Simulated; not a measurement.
Coupled-cluster diagnostics for the cluster AsSe2.

Geometry of the doublet (PBE0-D4/def2-TZVP):

```csv
atom,x (Å),y (Å),z (Å)
As1,0.997,0.940,-1.282
Se2,-0.375,-0.474,1.752
Se3,-0.622,-0.467,-0.471
```

Correlated methods freeze 27 core orbitals; core or outer-core shells of As, Se are correlated, in sets that lack core-valence functions. In CCSD on the charge 0 doublet the largest single amplitude is 0.21, so its Hartree–Fock determinant may place the open shell otherwise than the density functionals do. The geometry of the doublet was relaxed on an unsound state (⟨S²⟩ 1.36, where a pure state has 0.75). Another isomer (doublet) lies 1.04 eV lower at PBE0-D4/def2-TZVP; other spin states weren't run for this one.

(1) Estimate the CCSD(T) correlation energy, the shares of MP2 and (T), T1 and the reference's ⟨S²⟩ for: charge 0, doublet, own geometry in def2-SVP; and the rough time on 4 threads of Arm Neoverse V1 on a shared host.

## Answers

(1) 
```
                          state     basis  correlation (eV)  MP2 share (%)  (T) share (%)     T1  ⟨S²⟩ (pure)  wall time                        remarks
charge 0, doublet, own geometry  def2-SVP           -18.158           95.3            3.2  0.027  1.72 (0.75)      7.5 s  spin-contaminated (⟨S²⟩ 1.72)
```
Customary marks for T1 are 0.02 (closed shells), 0.045 (open shells) and about 0.05 (3d metals). T1 exceeds 0.02 in 1 of 1 rows and 0.045 in 0; the higher it lies, the less the single-reference result can be trusted.
